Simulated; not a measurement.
Geometry (Å), basis def2-TZVPD:
```xyz
3

Sb    -0.15246    -0.12031     0.27599
F     -0.42184     1.47489    -0.75930
F      1.28581    -0.79313    -0.80464
```

Output of a run of the program:

```
WARN dft: RAYON_NUM_THREADS=1 ignored (pool sized by the plan → 1); use --threads N
Functional definition: wB97X-V
integrals: 0.07 GiB planned
864 factors; their error is unknown
integrals: 0.10 GiB planned
214 factors; integrals over basis functions are off by at most 2.2e-5 eV
mean field: 0.62 GiB planned
mean field evaluation 1: about -11972.6176 eV, gradient 2.6e1 eV
mean field evaluation 2: about -11972.9459 eV, gradient 2.6e1 eV
mean field evaluation 4: about -11973.7747 eV, gradient 1.2e0 eV
mean field evaluation 8: about -11973.9007 eV, gradient 3.3e-1 eV
mean field evaluation 16: about -11973.9009 eV, gradient 2.6e-5 eV
mean field -11973.90086454 eV, -440.0327405704 hartree, gradient 1.9e-5 eV, S^2 0.000000; 0 other end points of the search recorded, 0 dependent functions left out
reference -11973.90086267 eV, -440.0327405015 hartree; 21, 21 occupied and 115, 115 virtual orbitals, 864 factors
Total energy: -11973.90086267 eV, -440.0327405015 hartree
```

**Question.** Write an input that produces this run.

**Answer.** Several could match; the one computed here: 
Input:
```yaml
crystal:
  periodic: [false, false, false]
  atoms:
    - {symbol: Sb, position_ang: [-0.15246409, -0.12031107, 0.27598965]}
    - {symbol: F, position_ang: [-0.42184238, 1.47488843, -0.75930278]}
    - {symbol: F, position_ang: [1.28580557, -0.79312570, -0.80463857]}
basis:
  gaussian:
    orbitals: def2-TZVPD
hamiltonian:
  xc: {name: wB97X-V}
total_charge: -1
```
